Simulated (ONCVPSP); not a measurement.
**Pseudopotential generation for francium (Fr): ONCV, PBE, scalar-relativistic.**

francium, optimised norm-conserving Vanderbilt (ONCV), made with ONCVPSP 4.0.1 (PBE, scalar-relativistic). Core [Xe] 4f14 5d10, reference 6s2 6p6 7s1. Waves: 6s+7s: rc 2.55 bohr, ncon 5, nbas 10, qcut 5 1/bohr, 2 projectors; 6p: rc 2.15 bohr, ncon 3, nbas 8, qcut 3.6 1/bohr, 2 projectors, debl 3.6 Ha; d scattering state at 0.39 Ha: rc 2.15 bohr, ncon 4, nbas 8, qcut 4.8 1/bohr, local. Local part: the d channel. Core correction: Teter function, fcfact 4.5, rcfact 1.65.

All-electron outer shells of the reference configuration (PBE, scalar-relativistic, ld1.x):

```tsv
shell	level (eV)	outermost node (bohr)	outermost maximum (bohr)
6s	-28.45	0.88	1.58
6p	-12.21	1.01	1.93
7s	-2.17	2.12	4.58
```

Question: Estimate the cutoffs (Ha) at which the residual kinetic energy of the hardest occupied pseudo-wave falls to 1 and 0.1 mHa per electron.

Answer: 9.0 Ha and 46 Ha. The cutoffs count occupied waves only; projector 2 of the p channel, the hardest unoccupied one, needs 55 Ha at the loose tolerance.

Question: Does the potential have ghost states?

Answer: No bound ghost flagged; GHOST(+) flags only above 600 eV.

Question: Tests: 6s2 6p6 7s0; 6s2 6p6 7s0.5; 6s2 6p6 7s0 7p1; 6s1 6p6 7s1. Which has the largest error in its energy relative to the reference configuration, and how large is it?

Answer: 6s1 6p6 7s1, with -72 meV (all-electron minus pseudo) on +33.31 eV.

Time and hardware: the ONCVPSP run behind this took 5.7 s of wall time on one thread (processor not recorded).
